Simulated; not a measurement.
Candidate structures and what became of them. SnH3Cl. Multiplicity 1 throughout.

Level of theory: PBE-D3(BJ)/def2-TZVP with def2 ECPs, restricted as run.

|  | start | first stationary point | final structure | point group | ΔE (kcal/mol) |
|---|---|---|---|---|---|
| A | seesaw, trans Cl/H | minimum | same bonds, tetrahedral | C3v | 0.0 |
| B | square pyramidal with the centre at the apex | minimum | same bonds, tetrahedral | C3v | 0.0 |
| C | trigonal monopyramidal, H at the apex | minimum | same bonds, tetrahedral | C3v | 0.0 |
| D | square planar, trans Cl/H, H/H | first-order saddle (C2v; four-coordinate with largest angles of 180° and 166°, trans Cl/H, H/H; against the end: Cl–Sn 2.50 against 2.36 Å; H–Sn 1.74/1.80 against 1.71 Å; sorted bond angles differing by up to 74°) | same bonds, tetrahedral | C3v | 0.0 |
| E | tetrahedral | minimum | same bonds, tetrahedral | C3v | 0.0 |
| F | square planar, trans Cl/H, H/H | first-order saddle (C2v; four-coordinate with largest angles of 180° and 166°, trans Cl/H, H/H; against the end: Cl–Sn 2.50 against 2.36 Å; H–Sn 1.74/1.80 against 1.71 Å; sorted bond angles differing by up to 74°) | same bonds, tetrahedral | C3v | 0.0 |
| G | seesaw, trans H/H | minimum | same bonds, tetrahedral | C3v | 0.0 |
| H | trigonal monopyramidal, Cl at the apex | minimum | same bonds, tetrahedral | C3v | 0.0 |

A symmetric start tends to keep its symmetry and may stop on a saddle point; such points were followed down their imaginary modes. ΔE is the electronic energy of the final structure above the lowest one found. Bonds are judged by distance (1.2 times the sum of covalent radii, 1.32 for bridging hydrogen, 1.5 where pieces are held stiffly; atoms across a flat four-ring of two O, N, S or halogen bridges, and doubly bridged s-block atoms, are not joined). These are local relaxations, not a global search.
